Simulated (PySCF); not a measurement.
The same groups moved round the core (silole formyl+trifluoromethyl). All species are isolated molecules in the gas phase. One relaxed conformer stands for each flexible species; it need not be the lowest. Strings in code marks are SMILES.

The numbers are results of B3LYP-D3(BJ)/def2-TZVP // B3LYP-D3(BJ)/def2-SVP run with PySCF, not measurements. All candidates: neutral, multiplicity 1. B3LYP has the VWN-RPA correlation part, as in Gaussian. Excitations are Tamm–Dancoff values on a coarser integration grid. The basis has no diffuse functions, so Rydberg states are missing or too high.

The HOMO–LUMO gap is 4.27 eV, the HOMO comes out as -7.44 eV and the S1 excitation (TDA) is 3.09 eV.

Q: Which member has these values?
A) `O=C[Si@@H]1C=CC(C(F)(F)F)=C1` (O–C–Si–C torsion 129°)
B) `O=C[Si@@H]1C=CC=C1C(F)(F)F` (O–C–Si–C torsion 113°)
C) `O=CC1=CC=C[Si@@H]1C(F)(F)F` (O–C–C–Si torsion 1°)
D) `O=CC1=C[SiH2]C(C(F)(F)F)=C1` (O–C–C–C torsion 180°)

A: C, `O=CC1=CC=C[Si@@H]1C(F)(F)F` (O–C–C–Si torsion 1°). The others give `O=CC1=C[SiH2]C(C(F)(F)F)=C1` (O–C–C–C torsion 180°): 4.52 eV, -7.66 eV, 3.30 eV; `O=C[Si@@H]1C=CC=C1C(F)(F)F` (O–C–Si–C torsion 113°): 4.31 eV, -7.03 eV, 3.23 eV; `O=C[Si@@H]1C=CC(C(F)(F)F)=C1` (O–C–Si–C torsion 129°): 4.43 eV, -7.04 eV, 3.24 eV
